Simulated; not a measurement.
The numbers below are computed, except where a source is named.
Species: the rutherfordium ion Rf5+. Configuration: [Rn] 5f13. Code: a radial shooting solver on a logarithmic mesh with Libxc functionals. Model: Dirac Kohn-Sham, LDA (Slater exchange, Perdew-Wang correlation), spin-unpolarised, spherical densities, point nucleus; open shells fill j = l - 1/2 first.

Unscreened Slater integrals over Kohn-Sham orbitals (cm^-1). Large and small components are both included.

\begin{tabular}{lr}
integral & value \\ \hline
F0(5f7/2,5f7/2) & 215930 \\
F2(5f7/2,5f7/2) & 108460 \\
F4(5f7/2,5f7/2) & 71426 \\
F6(5f7/2,5f7/2) & 52697 \\
F0(5f7/2,5f5/2) & 218670 \\
F2(5f7/2,5f5/2) & 109810 \\
F4(5f7/2,5f5/2) & 72345 \\
G2(5f7/2,5f5/2) & 109580 \\
G4(5f7/2,5f5/2) & 72218 \\
G6(5f7/2,5f5/2) & 53300 \\
F0(5f7/2,6p3/2) & 158160 \\
F2(5f7/2,6p3/2) & 65352 \\
G2(5f7/2,6p3/2) & 35725 \\
G4(5f7/2,6p3/2) & 27564 \\
F0(5f7/2,6p1/2) & 179380 \\
G4(5f7/2,6p1/2) & 41973 \\
F0(5f5/2,5f5/2) & 221510 \\
F2(5f5/2,5f5/2) & 111320 \\
F4(5f5/2,5f5/2) & 73393 \\
F0(5f5/2,6p3/2) & 159050 \\
F2(5f5/2,6p3/2) & 64421 \\
G2(5f5/2,6p3/2) & 33740 \\
G4(5f5/2,6p3/2) & 26267 \\
F0(5f5/2,6p1/2) & 180740 \\
G2(5f5/2,6p1/2) & 54639 \\
F0(6p3/2,6p3/2) & 136300 \\
F2(6p3/2,6p3/2) & 75193 \\
F0(6p3/2,6p1/2) & 146610 \\
G2(6p3/2,6p1/2) & 72281 \\
F0(6p1/2,6p1/2) & 161270 \\
\end{tabular}

The calculation behind this took 0.18 s of wall time on one thread (processor not recorded).
